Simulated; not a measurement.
C6H12O (`C=COCCCC`) at its PBE0-D4/def2-TZVP geometry, where that method's forces vanish. The species carries charge 0 and has multiplicity 1.

```xyz
19

C     2.9927    0.5871   -0.9524
C     2.4153   -0.5320   -1.3815
O     1.1518   -0.9420   -1.1855
C     0.3172   -0.0927   -0.4224
C    -1.0429   -0.7395   -0.3149
C    -2.0641    0.1278    0.4092
C    -1.7388    0.3860    1.8725
H     2.4816    1.3365   -0.3642
H     4.0294    0.7637   -1.2023
H     2.9590   -1.2625   -1.9717
H     0.7697    0.0642    0.5642
H     0.2435    0.8871   -0.9146
H    -1.3960   -0.9596   -1.3268
H    -0.9382   -1.7016    0.1980
H    -2.1687    1.0829   -0.1187
H    -3.0405   -0.3611    0.3403
H    -0.8215    0.9671    1.9933
H    -2.5417    0.9423    2.3613
H    -1.6076   -0.5540    2.4163
```

(1) What forces (eV/Å) does ωB97M-V/def2-TZVPP give on these atoms in the Gaussian-basis code of the program? (An estimate is asked.)

Answers

(1) Computed: 
```
C1   0.002  0.029  0.015
C2   0.352  0.059 -0.084
O3  -0.167 -0.209 -0.061
C4   0.012  0.272  0.152
C5  -0.046 -0.208 -0.083
C6  -0.196  0.080 -0.119
C7   0.049  0.034  0.201
H8   0.030 -0.060 -0.044
H9  -0.080 -0.024  0.013
H10 -0.037  0.070  0.051
H11 -0.032 -0.014 -0.068
H12  0.000 -0.066  0.036
H13  0.032  0.017  0.071
H14 -0.002  0.067 -0.030
H15  0.014 -0.067  0.036
H16  0.075  0.040  0.007
H17 -0.062 -0.038 -0.012
H18  0.063 -0.043 -0.037
H19 -0.006  0.061 -0.044
```

Wall times of runs on this molecule (19 atoms): PBE0-D4/def2-TZVPP single point, 3.9 s; B97M-V/def2-TZVPP single point, 6 s; wB97M-V/def2-TZVPP single point, 9 s; PBE0-D4/def2-TZVP relaxation, 18 s. They ran on one NVIDIA H100 GPU, with 2 threads of AMD EPYC 7R13. The hosts and some GPUs were shared with other jobs. The program was a development build.
